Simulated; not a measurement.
Two structures of C3H13NSi, singlet, reached by relaxing down either side of one saddle point (PBE0-D4/def2-TZVP). Energies are electronic, without zero-point energy. Program: an electronic-structure code. Basis: def2-TZVPP and def2-QZVPP. Cores are frozen in the correlated methods. Extrapolation: Hartree–Fock as exp(−7.88 √X), correlation as X^−2.97. First:

| atom | x (Å) | y (Å) | z (Å) |
| --- | --- | --- | --- |
| Si1 | -1.7787 | -0.2599 | 0.8773 |
| C2 | -0.6184 | -0.2130 | 2.3444 |
| H3 | -3.1795 | -0.1972 | 1.3959 |
| H4 | -1.6161 | 0.9119 | -0.0234 |
| H5 | -1.6704 | -1.5219 | 0.1004 |
| H6 | 1.5883 | -0.9578 | -0.4658 |
| N7 | 0.9085 | -0.2521 | -0.7174 |
| C8 | 1.4899 | 1.0648 | -0.5871 |
| C9 | 0.4004 | -0.5117 | -2.0456 |
| H10 | -0.8334 | -1.0400 | 3.0253 |
| H11 | -0.7418 | 0.7188 | 2.9012 |
| H12 | 0.4189 | -0.2907 | 2.0189 |
| H13 | 2.2809 | 1.2768 | -1.3247 |
| H14 | 1.9095 | 1.1919 | 0.4130 |
| H15 | 0.7073 | 1.8182 | -0.7153 |
| H16 | -0.4380 | 0.1607 | -2.2490 |
| H17 | 0.0244 | -1.5345 | -2.1063 |
| H18 | 1.1478 | -0.3645 | -2.8421 |

Second:

Si1  (-1.948, 0.721, -0.690)
C2  (0.895, -1.275, 2.332)
H3  (-2.221, 1.564, 0.504)
H4  (-2.473, 1.454, -1.884)
H5  (-2.672, -0.575, -0.611)
H6  (0.312, -0.835, 1.522)
N7  (-0.263, 0.382, -0.722)
C8  (0.704, 1.415, -0.440)
C9  (0.260, -0.692, -1.530)
H10  (0.264, -1.944, 2.915)
H11  (1.278, -0.485, 2.978)
H12  (1.732, -1.839, 1.918)
H13  (1.578, 0.991, 0.070)
H14  (0.272, 2.173, 0.218)
H15  (1.063, 1.920, -1.349)
H16  (0.585, -0.355, -2.526)
H17  (-0.494, -1.470, -1.667)
H18  (1.127, -1.152, -1.039)
(Å)

Question: Which bonds change from the first to the second?

Answer: CH₆Si ([CH3][SiH3]) + C₂H₇N (CNC) → C₂H₉NSi (CN(C)[SiH3]) + CH₄; bonds formed: Si1–N7, C2–H6; bonds broken: Si1–C2, H6–N7.

Question: Give the saddle point's structure and its height above each. (To be estimated.)

Answer: By the calculation: 48.41 kcal/mol above the first and 58.56 kcal/mol above the second (CCSD(T) at an estimated basis limit (MP2 extrapolated from triple and quadruple zeta, plus CCSD(T) − MP2 in triple zeta)).
```json
{"atom": "Si1", "x (Å)": "-1.3868", "y (Å)": "0.1386", "z (Å)": "0.2750"}
{"atom": "C2", "x (Å)": "-0.0049", "y (Å)": "-0.8800", "z (Å)": "1.9544"}
{"atom": "H3", "x (Å)": "-1.6808", "y (Å)": "1.0761", "z (Å)": "1.3859"}
{"atom": "H4", "x (Å)": "-2.0058", "y (Å)": "0.8778", "z (Å)": "-0.9006"}
{"atom": "H5", "x (Å)": "-2.0914", "y (Å)": "-1.1633", "z (Å)": "0.2143"}
{"atom": "H6", "x (Å)": "0.4813", "y (Å)": "-0.4320", "z (Å)": "0.5464"}
{"atom": "N7", "x (Å)": "0.3215", "y (Å)": "0.1183", "z (Å)": "-0.4819"}
{"atom": "C8", "x (Å)": "0.9522", "y (Å)": "1.4286", "z (Å)": "-0.5564"}
{"atom": "C9", "x (Å)": "0.4474", "y (Å)": "-0.6740", "z (Å)": "-1.6965"}
{"atom": "H10", "x (Å)": "-0.9309", "y (Å)": "-1.2228", "z (Å)": "2.4251"}
{"atom": "H11", "x (Å)": "0.4520", "y (Å)": "-0.1539", "z (Å)": "2.6380"}
{"atom": "H12", "x (Å)": "0.6531", "y (Å)": "-1.7607", "z (Å)": "1.9214"}
{"atom": "H13", "x (Å)": "1.9920", "y (Å)": "1.3290", "z (Å)": "-0.8779"}
{"atom": "H14", "x (Å)": "0.9350", "y (Å)": "1.8906", "z (Å)": "0.4333"}
{"atom": "H15", "x (Å)": "0.4244", "y (Å)": "2.0804", "z (Å)": "-1.2586"}
{"atom": "H16", "x (Å)": "-0.1325", "y (Å)": "-0.2350", "z (Å)": "-2.5134"}
{"atom": "H17", "x (Å)": "0.0782", "y (Å)": "-1.6839", "z (Å)": "-1.5092"}
{"atom": "H18", "x (Å)": "1.4957", "y (Å)": "-0.7341", "z (Å)": "-1.9995"}
```

T1 diagnostic: at most 0.011.

Labels in which every atom is bracketed show which atoms are joined, not bond orders.

For scale, one of the runs: CCSD(T)/def2-TZVPP, 348 basis functions, launched by `dft run in.yaml --threads 4 --pin off --events-out ev --progress --plain --max-ram 46080MiB --backend cuda --devices 0, --max-vram 37GiB`. Time: 4.6 s of wall clock on 4 CPU threads of an AMD EPYC 7R13 and a share of one NVIDIA H100; the host was shared. Peak host memory: 0.9 GiB.
